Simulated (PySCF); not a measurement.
H9Si4, charge -1, singlet, at a GFN2-xTB geometry of the parent state (a state made from the parent by changing its charge); MP2/pcseg-1 (PySCF).

The PySCF input:
```python
from pyscf import gto, scf, mp

mol = gto.M(
    atom='''
Si    2.950324    0.942052    0.302538
Si    0.736878    1.001632   -0.242572
Si   -0.627722   -0.823767    0.232872
Si   -2.873563   -0.994392   -0.300635
H     3.343207    0.878585    1.715660
H     3.825325   -0.036962   -0.354240
H     0.178856    2.209410    0.397297
H     0.667420    1.301230   -1.686629
H     0.081460   -1.981712   -0.349302
H    -0.468772   -1.046036    1.684462
H    -3.476163   -2.263950    0.119353
H    -3.661602    0.069626    0.328987
H    -3.092555   -0.887541   -1.746435
''',
    basis='pcseg-1',
    charge=-1,
    spin=0,
    verbose=4,
)

mf = scf.RHF(mol)
mf.kernel()

pt = mp.MP2(mf)
pt.kernel()
print('E(MP2) = %.10f' % pt.e_tot)
```

It wrote (shortened):

```
PySCF version 2.14.0

[INPUT] verbose = 4
[INPUT] num. atoms = 13
[INPUT] num. electrons = 66
[INPUT] charge = -1
[INPUT] spin (= nelec alpha-beta = 2S) = 0
[INPUT] symmetry False subgroup None
[INPUT] Mole.unit = angstrom
[INPUT] Symbol           X                Y                Z      unit          X                Y                Z       unit  Magmom
[INPUT]  1 Si     2.950324000000   0.942052000000   0.302538000000 AA    5.575304338731   1.780220275099   0.571713962274 Bohr   0.0
[INPUT]  2 Si     0.736878000000   1.001632000000  -0.242572000000 AA    1.392497607217   1.892810157600  -0.458394645488 Bohr   0.0
[INPUT]  3 Si    -0.627722000000  -0.823767000000   0.232872000000 AA   -1.186222662364  -1.556694020455   0.440064302080 Bohr   0.0
[INPUT]  4 Si    -2.873563000000  -0.994392000000  -0.300635000000 AA   -5.430247071684  -1.879128540459  -0.568117813459 Bohr   0.0
[INPUT]  5 H      3.343207000000   0.878585000000   1.715660000000 AA    6.317745607729   1.660285027151   3.242127522871 Bohr   0.0
[INPUT]  6 H      3.825325000000  -0.036962000000  -0.354240000000 AA    7.228816587452  -0.069848057016  -0.669416582366 Bohr   0.0
[INPUT]  7 H      0.178856000000   2.209410000000   0.397297000000 AA    0.337988855735   4.175179796875   0.750782520111 Bohr   0.0
[INPUT]  8 H      0.667420000000   1.301230000000  -1.686629000000 AA    1.261241010057   2.458968325068  -3.187266883749 Bohr   0.0
[INPUT]  9 H      0.081460000000  -1.981712000000  -0.349302000000 AA    0.153937090107  -3.744892937764  -0.660085114763 Bohr   0.0
[INPUT] 10 H     -0.468772000000  -1.046036000000   1.684462000000 AA   -0.885850694865  -1.976721556436   3.183171847237 Bohr   0.0
[INPUT] 11 H     -3.476163000000  -2.263950000000   0.119353000000 AA   -6.568996034346  -4.278245459709   0.225544482145 Bohr   0.0
[INPUT] 12 H     -3.661602000000   0.069626000000   0.328987000000 AA   -6.919424957160   0.131574071149   0.621695328542 Bohr   0.0
[INPUT] 13 H     -3.092555000000  -0.887541000000  -1.746435000000 AA   -5.844081975154  -1.677209414323  -3.300283844355 Bohr   0.0

nuclear repulsion = 303.849261536651
number of shells = 30
number of NR pGTOs = 239
number of NR cGTOs = 117
basis = pcseg-1
ecp = {}

******** <class 'pyscf.scf.hf.RHF'> ********
method = RHF
initial guess = minao
damping factor = 0
level_shift factor = 0
DIIS = <class 'pyscf.scf.diis.CDIIS'>
diis_start_cycle = 1
diis_space = 8
diis_damp = 0
SCF conv_tol = 1e-09
SCF conv_tol_grad = None
SCF max_cycles = 50
direct_scf = True
direct_scf_tol = 1e-13
Set gradient conv threshold to 3.16228e-05
Initial guess from minao.
init E= -1160.44019029337
  HOMO = -0.115677784681907  LUMO = 0.049559344394936  gap/eV = 4.49633
cycle= 1 E= -1160.77274757624  delta_E= -0.333  |g|= 0.309  |ddm|= 3.47
  HOMO = -0.0178964200227476  LUMO = 0.201086711693959  gap/eV = 5.95883
cycle= 2 E= -1160.82593614266  delta_E= -0.0532  |g|=  0.1  |ddm|= 0.925
  HOMO = -0.0532779296672952  LUMO = 0.221543372352493  gap/eV = 7.47827
cycle= 3 E= -1160.83204348488  delta_E= -0.00611  |g|= 0.0365  |ddm|= 0.323
  HOMO = -0.0467639346870832  LUMO = 0.219881600762027  gap/eV = 7.25579
cycle= 4 E= -1160.8329450618  delta_E= -0.000902  |g|= 0.00554  |ddm|= 0.125
  HOMO = -0.0459321748076342  LUMO = 0.219952634762912  gap/eV = 7.23509
cycle= 5 E= -1160.83298215541  delta_E= -3.71e-05  |g|= 0.00174  |ddm|= 0.0376
  HOMO = -0.0461685493833093  LUMO = 0.219926633974508  gap/eV = 7.24082
cycle= 6 E= -1160.83298669878  delta_E= -4.54e-06  |g|= 0.000533  |ddm|= 0.0161
  HOMO = -0.0461494620886431  LUMO = 0.219967664476044  gap/eV = 7.24142
cycle= 7 E= -1160.83298724614  delta_E= -5.47e-07  |g|= 0.000212  |ddm|= 0.00589
  HOMO = -0.0461518296832324  LUMO = 0.219948196126612  gap/eV = 7.24095
cycle= 8 E= -1160.83298733861  delta_E= -9.25e-08  |g|= 7.25e-05  |ddm|= 0.00286
  HOMO = -0.0461371151121268  LUMO = 0.219942419793522  gap/eV = 7.24039
cycle= 9 E= -1160.83298734936  delta_E= -1.08e-08  |g|= 1.83e-05  |ddm|= 0.00109
  HOMO = -0.0461363464314135  LUMO = 0.219940707818454  gap/eV = 7.24033
cycle= 10 E= -1160.83298734997  delta_E= -6.02e-10  |g|= 4.49e-06  |ddm|= 0.000271
  HOMO = -0.0461358646953975  LUMO = 0.219940445294732  gap/eV = 7.24031
Extra cycle  E= -1160.83298734999  delta_E= -2.21e-11  |g|= 2.2e-06  |ddm|= 3.77e-05
converged SCF energy = -1160.83298734999

******** <class 'pyscf.mp.mp2.RMP2'> ********
nocc = 33, nmo = 117
E(RMP2) = -1161.25215531956  E_corr = -0.4191679695746
E(SCS-RMP2) = -1161.27233884372  E_corr = -0.439351493732171
E_corr(same-spin) = -0.0734423881815562
E_corr(oppo-spin) = -0.345725581393044
E(MP2) = -1161.2521553196
```
